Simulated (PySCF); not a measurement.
Species: C6H6F (charge +1).
Geometry (GFN2-xTB, Å), atoms numbered from 1 in this order:
```
atom  x, y, z in Å
C1    -0.3918    1.5435   -0.8304
C2    -0.4276    0.3669   -0.1617
C3    -1.6769   -0.2763    0.3462
C4     0.7874   -0.3016    0.0769
C5     1.4940   -1.4014    0.6135
C6     2.1823   -0.4088   -0.0124
F7     3.2887    0.0773   -0.3993
H8     0.5281    1.9782   -1.1887
H9    -1.2984    2.0925   -1.0311
H10   -2.5484    0.3052    0.0634
H11   -1.6490   -0.3572    1.4316
H12   -1.7796   -1.2812   -0.0586
H13    1.4869   -2.3367    1.1330
```

The closed-shell ground state was solved at several levels (PySCF, density fitting, gas phase, non-relativistic).

```
            level  basis functions  HOMO (eV)  LUMO (eV)  gap (eV)
wB97X-D/def2-SVPD              191     -14.85      -5.85      9.00
    PBE0/pcSseg-1              149     -13.11      -7.67      5.44
```

(1) What might PBE0/def2-SVPD (191 basis functions) give for the same quantities?

Answers

(1) HOMO -13.11 eV, LUMO -7.66 eV, gap 5.45 eV.

One conformer stands for the species.

Timing: 3 timed runs behind this (inputs of 13 atoms) needed 20 to 33 s of wall time each, on one thread of Arm Neoverse V1 (where recorded). Some hosts were shared with other jobs.
